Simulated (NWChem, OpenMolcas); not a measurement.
How basis sets differ on C2H8BN (SMILES BN(C)C)

The species is C2H8BN (12 atoms), meant as a singlet with charge 0. SMILES: `BN(C)C`. The coordinates come from a PBE0-D4/def2-TZVP relaxation.

Each level gives the dipole moment (D). The values are calculated.

| level | kind | program | value (D) | CPU time |
| --- | --- | --- | --- | --- |
| HF/ANO-S-MB | Hartree–Fock | OpenMolcas | 2.13 | – |
| HF/STO-3G | Hartree–Fock | NWChem | 1.68 | 3.1 s |
| HF/3-21G | Hartree–Fock | NWChem | 1.99 | 3.5 s |
| HF/cc-pVDZ | Hartree–Fock | OpenMolcas | 1.79 | – |

The values span 1.68 to 2.13 D. Magnitudes only. Sets without polarisation functions give poor dipoles. Times are those of the runs behind each value, whatever else they computed, on shared processors of several kinds: orders of magnitude only.

Hardware for the timed runs behind this: one thread of various Intel Xeon processors. The hosts were shared with other jobs.
